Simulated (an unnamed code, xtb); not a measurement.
Reaction R1 + R2 → P1, each structure at its B3LYP-D3(BJ)/def2-TZVP stationary point, reached from a drawn start (curvature not checked).
R1, H2O (SMILES O) (charge 0, multiplicity 1):
```
atom   x (Å)    y (Å)    z (Å)
----  ------  -------  -------
O     0.0000   0.0000   0.3896
H     0.0000   0.7650  -0.1949
H     0.0000  -0.7650  -0.1949
```
P1, B2H6O2 (SMILES BO.BO) (charge 0, multiplicity 1):
```csv
atom,x (Å),y (Å),z (Å)
B,0.3541,0.4558,-1.3824
H,-0.2894,-0.5539,-1.3960
H,-0.0946,1.4923,-0.9934
O,1.6097,0.3609,-1.8605
H,2.1042,1.1877,-1.8448
B,-0.5223,-0.5105,1.8488
H,-0.6401,-0.5261,3.0349
H,0.5011,-0.1799,1.3163
O,-1.5903,-0.8791,1.1148
H,-1.4323,-0.8472,0.1622
```
R2, B2H4O (SMILES BOB) (charge 0, multiplicity 1):
```xyz
7

O      0.001    -0.001     0.000
B     -1.161    -0.658     0.000
H     -1.658    -0.936    -1.049
H     -1.656    -0.941     1.048
B      1.161     0.657     0.000
H      1.140     1.850     0.003
H      2.174     0.027    -0.002
```

P less R. No zero-point or thermal terms. One arrangement of each flexible species, with no search for the lowest. No counterpoise correction.

Cores are frozen in the correlated methods.

Codes used: unnamed code; xtb for the GFN methods. All values are computed, each at the level named.

Q: One of these levels gives -9.6 kJ/mol for the reaction energy. Which?
(A) GFN1-xTB
(B) HF/aug-cc-pVDZ
(C) MP2/aug-cc-pVDZ

A: A, GFN1-xTB. The others give -37.0 (HF/aug-cc-pVDZ), -47.1 (MP2/aug-cc-pVDZ)
